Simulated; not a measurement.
`C[O][Ti]([O]C)([O]C)[O]C`. Total charge 0; spin multiplicity 1. Correlated methods include outer-core shells of Ti, which these sets cover unevenly. Scalar relativity is left out up to krypton.

| atom | x (Å) | y (Å) | z (Å) |
| --- | --- | --- | --- |
| C1 | -0.633 | -2.977 | -0.023 |
| O2 | -0.642 | -1.636 | 0.343 |
| Ti3 | 0.000 | 0.000 | 0.000 |
| O4 | 0.926 | -0.055 | -1.533 |
| C5 | 2.122 | 0.262 | -2.167 |
| O6 | 1.090 | 0.547 | 1.311 |
| C7 | 1.266 | 1.434 | 2.368 |
| O8 | -1.372 | 1.144 | -0.123 |
| C9 | -2.755 | 1.281 | -0.177 |
| H10 | -1.657 | -3.362 | -0.063 |
| H11 | -0.173 | -3.117 | -1.009 |
| H12 | -0.073 | -3.569 | 0.709 |
| H13 | 2.469 | -0.591 | -2.760 |
| H14 | 2.902 | 0.518 | -1.442 |
| H15 | 1.982 | 1.113 | -2.842 |
| H16 | 2.268 | 1.874 | 2.326 |
| H17 | 1.161 | 0.911 | 3.325 |
| H18 | 0.530 | 2.246 | 2.333 |
| H19 | -3.079 | 2.081 | 0.498 |
| H20 | -3.073 | 1.541 | -1.193 |
| H21 | -3.259 | 0.354 | 0.119 |

(1) Give the diagnostics of a CCSD(T)/def2-TZVPP run (frozen core). (Estimate.)

Answers

(1) Computed: T1 = 0.0213, largest single amplitude 0.071, largest double 0.027, (T) share of the correlation energy 4.4 %, 13 CCSD cycles. The RHF solution is stable towards an unrestricted one. T1 lies over the customary mark of 0.02 for closed shells; compounds of d metals often pass it without a breakdown.
